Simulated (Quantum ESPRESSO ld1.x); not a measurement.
Cf+, configuration [Rn] 5f10 7s1. All-electron calculation, scalar-relativistic Kohn-Sham, LDA (Slater exchange, Perdew-Wang correlation), spin-polarised, spherical densities, point nucleus; open shells are filled with parallel spins first. Program: ld1.x of Quantum ESPRESSO 7.5.

Normalised radial functions P(r) = r R(r), r in bohr:

| r | 7s up | 7s down |
|---|---|---|
| 0.002516 | 0.0427 | 0.0419 |
| 0.004034 | 0.0473 | 0.0464 |
| 0.006519 | 0.0429 | 0.0421 |
| 0.01054 | 0.0209 | 0.0205 |
| 0.01689 | -0.0214 | -0.0210 |
| 0.0273 | -0.0649 | -0.0637 |
| 0.04376 | -0.0503 | -0.0493 |
| 0.07072 | 0.0528 | 0.0518 |
| 0.1143 | 0.0822 | 0.0807 |
| 0.1832 | -0.0942 | -0.0925 |
| 0.2961 | -0.0481 | -0.0472 |
| 0.4786 | 0.1906 | 0.1870 |
| 0.7672 | -0.1323 | -0.1300 |
| 1.24 | -0.2341 | -0.2330 |
| 1.988 | 0.3294 | 0.3169 |
| 3.212 | 0.6202 | 0.6103 |
| 5.192 | 0.3142 | 0.3292 |
| 8.323 | 0.0446 | 0.0545 |

7s up: eigenvalue -10.024 eV, 6 radial nodes at r = 0.0136, 0.0570, 0.147, 0.320, 0.670, 1.55 bohr, <r> = 3.50 bohr, 90 % of the charge inside 5.06 bohr. 7s down (empty): eigenvalue -9.073 eV, 6 radial nodes at r = 0.0136, 0.0570, 0.147, 0.319, 0.670, 1.56 bohr, <r> = 3.58 bohr, 90 % of the charge inside 5.21 bohr.

The calculation behind this needed 1.2 s on one thread (processor not recorded).
